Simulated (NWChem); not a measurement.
```
                SMILES    formula  geometry optimised at
-  -------------------  ---------  ---------------------
A          C=CO[SiH2]F   C2H5FOSi          PBE0/def2-SVP
B  [SH][TiH]([SH])[SH]     TiH4S3          PBE0/def2-SVP
C      CC(=O)[SiH](F)F  C2H4F2OSi          PBE0/def2-SVP
D             COB[SeH]    CH5BOSe    PBE-D3(BJ)/def2-SVP
```

**Question.** Rank by dipole moment, lowest first, as NWChem gives it at B3LYP/STO-3G. Flexible species stand in one conformer each, which need not be the lowest.

**Answer.** C (0.79 D), B (1.24 D), A (1.51 D), D (2.30 D)
